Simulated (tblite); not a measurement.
Computed with GFN2-xTB (tblite): harmonic, unscaled wavenumbers at the GFN2-xTB geometry, gas phase. This tight-binding method is rough: wavenumbers can miss measured ones by several per cent, in bad cases by 10 to 20. Modes of hydrogen on silicon can be 10 to 20 % off. One conformer each. Thermal functions are those of the rigid rotor and harmonic oscillator, without mixing of conformers.

Task: Order these by their heat capacity Cp at 298.15 K, highest first (J/(mol K)).
A. `CS[C@@H](C)[SiH2]F`
B. `C#C[SiH2][C@@H]1CCCS[SiH2]1`
C. `FCC(F)(F)OCC[SiH3]`
D. `CN(C)[C@@H]1C=N[SiH2]C1`
E. `C=C(Cl)[C@@H]1C[C@H]1S[SiH3]`

Result: B (199.9), C (176.4), E (167.6), D (160.4), A (144.0).

```
                      SMILES  atoms  mass (u)  symmetry number  modes under 300 cm⁻¹  ZPE (kJ/mol)  S translation (J/(mol K))  S rotation  S vibration      S     Cp
 C#C[SiH2][C@@H]1CCCS[SiH2]1     21    172.02                1                     9         405.3                      173.1       129.0        156.8  458.8  199.9
          FCC(F)(F)OCC[SiH3]     18    158.04                1                     9         324.0                      172.0       126.4        157.3  455.7  176.4
C=C(Cl)[C@@H]1C[C@H]1S[SiH3]     17    163.99                1                     7         312.6                      172.5       127.5        138.7  438.6  167.6
     CN(C)[C@@H]1C=N[SiH2]C1     20    128.08                1                     6         427.2                      169.4       120.3        105.0  394.7  160.4
          CS[C@@H](C)[SiH2]F     15    124.02                1                     8         292.5                      169.0       119.0        119.5  407.4  144.0
```

Entropies and Cp are for 298.15 K and 1 bar.

Time and hardware: 5 timed runs behind this (GFN2-xTB harmonic vibrations; inputs of 15 to 21 atoms) needed 0.46 to 1.8 s of wall time each (median 0.82 s), on one thread of various Arm Neoverse and Intel Xeon processors. The hosts were shared, so the times are rough.
